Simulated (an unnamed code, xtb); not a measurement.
C7H8Si: 7 structures ranked

7 gas-phase structures of C7H8Si, from a drawn sample of its isomers (lower ones may exist). Each was relaxed with GFN2-xTB:

A. `C#CC1=CC=C[C@@H]1[SiH3]`, a singlet
B. `C#CC1C=C[SiH2]C=C1`, a singlet
C. `C#CC1=CCC(=C)[SiH2]1`, a singlet
D. `CC#C[SiH]1C=CC=C1`, a singlet
E. `C#CC1=C[Si@H](C)C=C1`, a singlet
F. `C#C[Si@@H]1C=CC=C1C`, a singlet
G. `C#CC1=CCC=C[SiH2]1`, a singlet

Q: Estimate their order in r2SCAN-D4/def2-SVP energy at these geometries, lowest first.

A: Calculated order at r2SCAN-D4/def2-SVP: D (0.0), E (4.3), F (5.2), A (7.6), G (8.0), C (14.2), B (17.8) kcal/mol. Less than 1 kcal/mol parts E and F; A and G, so the order within those pairs means little.

Energies above the lowest of each column, in kcal/mol; the last columns are at PBE0-D3(BJ)/def2-SVP geometries and were run for some of them only (a dash: not run or not comparable):

```json
{"structure": "D", "GFN2-xTB": "23.0", "HF/STO-3G": "0.0", "r2SCAN-D4/def2-SVP": "0.0", "PBE0-D3(BJ)/def2-SVP": "0.0", "CCSD(T)/def2-SVP + ΔMP2/def2-TZVPP": "0.0"}
{"structure": "E", "GFN2-xTB": "25.1", "HF/STO-3G": "6.3", "r2SCAN-D4/def2-SVP": "4.3", "PBE0-D3(BJ)/def2-SVP": "4.5", "CCSD(T)/def2-SVP + ΔMP2/def2-TZVPP": "5.3"}
{"structure": "F", "GFN2-xTB": "26.8", "HF/STO-3G": "4.2", "r2SCAN-D4/def2-SVP": "5.2", "PBE0-D3(BJ)/def2-SVP": "4.7", "CCSD(T)/def2-SVP + ΔMP2/def2-TZVPP": "3.6"}
{"structure": "A", "GFN2-xTB": "0.0", "HF/STO-3G": "18.5", "r2SCAN-D4/def2-SVP": "7.6", "PBE0-D3(BJ)/def2-SVP": "7.7", "CCSD(T)/def2-SVP + ΔMP2/def2-TZVPP": "13.1"}
{"structure": "G", "GFN2-xTB": "16.4", "HF/STO-3G": "10.8", "r2SCAN-D4/def2-SVP": "8.0", "PBE0-D3(BJ)/def2-SVP": "7.9", "CCSD(T)/def2-SVP + ΔMP2/def2-TZVPP": "11.5"}
{"structure": "C", "GFN2-xTB": "18.5", "HF/STO-3G": "16.0", "r2SCAN-D4/def2-SVP": "14.2", "PBE0-D3(BJ)/def2-SVP": "13.6", "CCSD(T)/def2-SVP + ΔMP2/def2-TZVPP": "–"}
{"structure": "B", "GFN2-xTB": "23.1", "HF/STO-3G": "18.6", "r2SCAN-D4/def2-SVP": "17.8", "PBE0-D3(BJ)/def2-SVP": "–", "CCSD(T)/def2-SVP + ΔMP2/def2-TZVPP": "–"}
```

CCSD(T)/def2-SVP + ΔMP2/def2-TZVPP puts D lowest of those it was run on; GFN2-xTB picks A. CCSD(T)/def2-SVP + ΔMP2/def2-TZVPP orders those it was run on as D (0.0), F (3.6), E (5.3), G (11.5), A (13.1) kcal/mol. D keeps a small imaginary mode. Frequencies (GFN2-xTB) were run for A, D, E, F, G alone. The ΔMP2 step shifts differences by up to 4.1 kcal/mol, which makes them less sure. ΔMP2 is the change of the MP2 energy from the smaller to the larger basis.

Over these structures GFN2-xTB departs from r2SCAN-D4/def2-SVP by 9.4 kcal/mol on average once a common shift is removed. The r2SCAN-D4/def2-SVP energy: about 1.6 s on a shared host (unnamed code).

Hardware for the timed runs behind this: 4 threads of Arm Neoverse V2. The machines were shared with other jobs. The unnamed code was a development build.
